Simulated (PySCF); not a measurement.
# Checking a proposed structure

A compound C₄H₉F₃N₂Si gives the data below (simulated from a calculation) and was assigned the structure `C/C(=C\C(F)(F)F)[SiH](N)N`.

13C{1H} NMR (computed): δ 152.8 (C), 138.3 (C), 134.6 (CH2), 25.8 (CH3).

1H NMR (500 MHz, computed): δ 6.09 (br s, 1H), 5.83 (br s, 1H), 2.03 (s, 3H), 0.88 (br s, 4H).

- GIAO PBE0/pcSseg-1 shieldings
- GFN2-xTB geometry
- program: PySCF
- no solvent model, one averaged value for each set of equivalent atoms, relativity neglected, a single conformation

δ = σ(ref) − σ, references computed at the same level: 1H and 13C against TMS.

**Question.** Compare with the shifts computed for the proposed structure, pairing carbons in order of shift.

**Answer.** Atoms are numbered as in `[CH3:1]/[C:2](=[CH:3]\[C:4]([F:5])([F:6])[F:7])[SiH:8]([NH2:9])[NH2:10]` (H(Xn): hydrogen on atom n).

```tsv
atom	computed for proposal	given list	difference
C2	167.0	152.8	+14.2
C3	134.2	138.3	-4.1
C4	133.0	134.6	-1.6
C1	22.1	25.8	-3.7
```

The rms difference is 7.6 ppm and the largest +14.2 ppm at C2 (fully substituted alkene carbon). The carbon types in order of shift don't match either: C, CH, C, CH3 for the proposal against C, C, CH2, CH3 in the data. The proposal doesn't fit.

**Question.** Which isomer fits?

**Answer.** `C=C(C)[Si](N)(N)C(F)(F)F`.

- Carbon types of the structure: 2 × C, 1 × CH2, 1 × CH3, leaving 4 H on heteroatoms.
- δC 152.8: fully substituted alkene carbon; the olefinic region.
- δC 138.3: CF3 carbon; 3 electronegative neighbours deshield it.
- δC 134.6: terminal =CH2 carbon; as expected for a trigonal carbon in a double bond.
- δH 0.88: hydrogen on a nitrogen bonded to Si; exchangeable, gas-phase position.

Other isomers checked: C/C(=C/C(F)(F)F)[SiH](N)N (rms 8.3 ppm); C/C=N/N([SiH3])CC(F)(F)F (rms 36.6 ppm).

This is the structure that produced the data.

OH and NH positions are those of a molecule without intermolecular hydrogen bonds; in solution they move with solvent, concentration and temperature, and exchange usually removes their couplings. Splittings by 19F in the carbon and heteronuclear signals aren't shown, as no couplings were computed. Shifts are as computed. Against solution values, carbons near 30 ppm lie about +3 ppm off and those near 130 ppm about +5 ppm. Of 1211 compounds with measured shifts, 218 miss one by over three times the rms of a fit or turn the order of signals round; such compounds aren't used in these exercises. No couplings were computed; multiplicities are counted from neighbouring protons, with m where these are inequivalent, close in shift, in a saturated or five-membered ring or joined by F or P, and br s for small geminal =CH2 splittings.

Time and hardware: 4 timed runs behind this (PBE0/pcSseg-1 NMR shielding; inputs of 19 atoms) needed 44 s to 1.7 min of wall time each, on one thread of Arm Neoverse N1 or Arm Neoverse V2. The hosts were shared with other jobs.
